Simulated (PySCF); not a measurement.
HOSi (SMILES [OH+]=[Si]), charge +1, singlet, geometry from GFN2-xTB; BLYP/aug-cc-pVDZ in PySCF.

Starting point, a job that works:

Here is a job for PySCF.
```python
from pyscf import gto, scf, dft

mol = gto.Mole()
mol.atom = '''
    O    -0.00000000   -0.00000000   -0.88835384
    Si    0.00000000    0.00000000    0.64027396
    H    -0.00000000   -0.00000000   -1.85700467
'''
mol.basis = 'aug-cc-pvdz'
mol.charge = 1
mol.verbose = 5
mol.build()

mf = dft.RKS(mol)
mf.xc = 'blyp'
mf.kernel()
mf.analyze()
```

It converges to -365.03597 Eh.

Edit:
```diff
-    Si    0.00000000    0.00000000    0.64027396
+Si    0.00000000    0.00000000
```

Task: What happens when this is run?

Result: The z coordinate of atom 2 was lost. The program stops before any SCF cycle: `ValueError: Coordinates error in Si    0.00000000    0.00000000`.

Edit:
```diff
 mol.charge = 1
+mol.spin = 1
 mol.build()
```

Task: What does the program do after this edit?

Result: spin was given the multiplicity 2S+1, but PySCF reads 2S. The program stops before any SCF cycle: `RuntimeError: Electron number 22 and spin 1 are not consistent`.

Edit:
```diff
-    Si    0.00000000    0.00000000    0.64027396
+Si    0.00000000    0.00000000   -0.42976550
```

Task: Predict the outcome of the edited job.

Result: Atom 2 was placed far too close to atom 1. The run doesn't converge: `SCF not converged.`.

Edit:
```diff
-    Si    0.00000000    0.00000000    0.64027396
+Si    0,00000000    0.00000000    0.64027396
```

Task: What does the program do after this edit?

Result: A coordinate of atom 2 has a decimal comma. The run ends without an error, but with the wrong result: -363.21460 Eh against -365.03597 Eh for the correct input (1142.9 kcal/mol). Signs: nuclear repulsion 75.08 Eh in place of 46.11 Eh.
